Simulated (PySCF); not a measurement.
Identify the unknown among the candidates.

| technique | computed result |
| --- | --- |
| 13C NMR | chemical shifts (computed TMS as zero) by class: 175.4 (1 C), 115.5 (1 C), 110.1 (1 C), 78.7 (1 C), 12.1 (1 C), 9.5 (2 C) ppm [GIAO PBE0/pcSseg-1] |
| NMR, other nuclei | isotropic shieldings of nuclei other than C and H, by class: 53 (1 O), 94 (1 O) ppm [GIAO PBE0/pcSseg-1] |
| Rotational structure | rotational constants A, B, C: 3.263, 1.277, 0.990 GHz [GFN2-xTB] |
| 1H NMR | chemical shifts (computed TMS as zero) by class: 5.96 (1 H), 5.38 (1 H), 2.03 (1 H), 0.17 (2 H), -0.20 (2 H) ppm [GIAO PBE0/pcSseg-1] |

The electronic properties come from PySCF, for the isolated species, density fitting. Levels stand in brackets. Geometry: GFN2-xTB, one conformer, isolated ion. The HOMO energy is positive, so at this level the finite basis confines the outermost electrons. No diffuse functions stand in pcSseg-1, which bears on an anion's orbital energies. Each NMR value is the plain mean over a class of atoms that symmetry, rotation or inversion makes alike.

Question: Which candidate is it?
A. `C=C/C=C/C(=C)C(=O)[O-]`
B. `[O-]c1occc1C1CC1`
C. `O=[P@]([O-])(O)c1ccco1`

Answer: B. It is `[O-]c1occc1C1CC1`. Numbering: `[O-:1][c:2]1[o:3][cH:4][cH:5][c:6]1[CH:7]1[CH2:8][CH2:9]1`. 7 carbons fall into 6 classes; from least to most shielded: aromatic carbon bearing oxygen [C2] (175.4 ppm), aromatic CH next to a ring oxygen [C4] (115.5 ppm), aromatic CH carbon [C5] (110.1 ppm), substituted aromatic carbon [C6] (78.7 ppm), benzylic-type carbon [C7] (12.1 ppm), three-membered-ring carbon [C8/C9] (9.5 ppm, 2 C). Hydrogen classes from least to most shielded: 1 H on an aromatic CH next to a ring oxygen, C4 (5.96 ppm), 1 H on an aromatic CH carbon, C5 (5.38 ppm), 1 H on a benzylic-type carbon, C7 (2.03 ppm), 2 H on 2 three-membered-ring carbons, C8/C9 (0.17 ppm), 2 H on 2 three-membered-ring carbons, C8/C9 (-0.20 ppm). The other shieldings belong to: 53 ppm, furan-type oxygen [O3]; 94 ppm, aryloxide oxygen [O1]. The optimised geometry has point group Cs and is an asymmetric top.

The others, at the same levels:
- `C=C/C=C/C(=C)C(=O)[O-]` fails: it has 7 carbon classes against 6; its computed 13C shifts are 164.9 (1 C), 157.7 (1 C), 151.4 (1 C), 148.5 (1 C), 142.1 (1 C), 129.9 (1 C), 111.7 (1 C) ppm, 1H shifts are 9.61 (1 H), 6.55 (1 H), 6.40 (1 H), 6.30 (1 H), 5.05 (1 H), 4.96 (1 H), 4.62 (1 H) ppm and rotational constant A is 3.605 GHz (against 3.263 GHz).
- `O=[P@]([O-])(O)c1ccco1` fails: it has 4 hydrogens where the 1H data count 7; its computed 13C shifts are 174.7 (1 C), 140.2 (1 C), 114.3 (1 C), 113.9 (1 C) ppm, 1H shifts are 7.02 (1 H), 6.52 (1 H), 6.10 (1 H), 1.71 (1 H) ppm and rotational constant A is 3.096 GHz (against 3.263 GHz).

Each candidate is one conformer, not necessarily the lowest. The conformers computed, where there is a choice (atom-mapped SMILES and torsion angles):
- `[O-:1][c:2]1[o:3][cH:4][cH:5][c:6]1[CH:7]1[CH2:8][CH2:9]1`: C5–C6–C7–C8 -36°
- `[CH2:1]=[CH:2]/[CH:3]=[CH:4]/[C:5](=[CH2:6])[C:7](=[O:8])[O-:9]`: C1–C2–C3–C4 180°, C3–C4–C5–C6 180°, C4–C5–C7–O8 0°
- `[O:1]=[P@:2]([O-:3])([OH:4])[c:5]1[cH:6][cH:7][cH:8][o:9]1`: O1–P2–C5–C6 -23°, H–O4–P2–O1 160°

Run times: 4 timed runs behind this (inputs of 13 to 16 atoms) took 32 to 79 s of wall time each, on one thread of various Arm Neoverse and Intel Xeon processors. The hosts were shared with other jobs.
